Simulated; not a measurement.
Q: Excited configurations of Rf2+: one electron is placed in a higher orbital outside [Rn] 5f14 7s1. The ground configuration is [Rn] 5f14 7s2. Calculated with a radial shooting solver on a logarithmic mesh with Libxc functionals: scalar-relativistic Kohn-Sham, LDA (Slater exchange, Perdew-Wang correlation), spin-polarised, spherical densities, finite nucleus; open shells are filled with parallel spins first (spin-orbit coupling, left out, can overturn this in heavy ions); Fermi nuclear charge, rms radius 5.95 fm (estimated from 0.836 A^(1/3) + 0.57 fm). Excitation = E - E(ground); binding = E(ion) - E, where the ion is the core of charge +3; n* = 3/sqrt(2 binding) in atomic units, and the quantum defect is n - n*.

outer orbital  excitation (eV)  binding (eV)     n*  quantum defect  eigenvalue (eV)  <r> (bohr)
6d                       1.577        22.677  2.324           3.676          -17.967       2.276
6f                      15.628         8.626  3.768           2.232           -6.751       5.121
7d                      14.107        10.147  3.474           3.526           -8.445       5.367
7f                      18.650         5.604  4.675           2.325           -4.669       9.324

Estimate the row for 7p.

A: excitation (eV) 7.175; binding (eV) 17.079; n* 2.678; quantum defect 4.322; eigenvalue (eV) -14.302; <r> (bohr) 3.626. The Delta-SCF ionisation energy is 24.254 eV (NIST Atomic Spectra Database: 23.84 eV, theoretical). Self-interaction in the functional shifts the binding energies and quantum defects, so they are the method's values and not measured ones.

Cost: 7 timed runs behind this needed 0.45 to 0.5 s of wall time each (median 0.47 s), on one thread (processor not recorded).
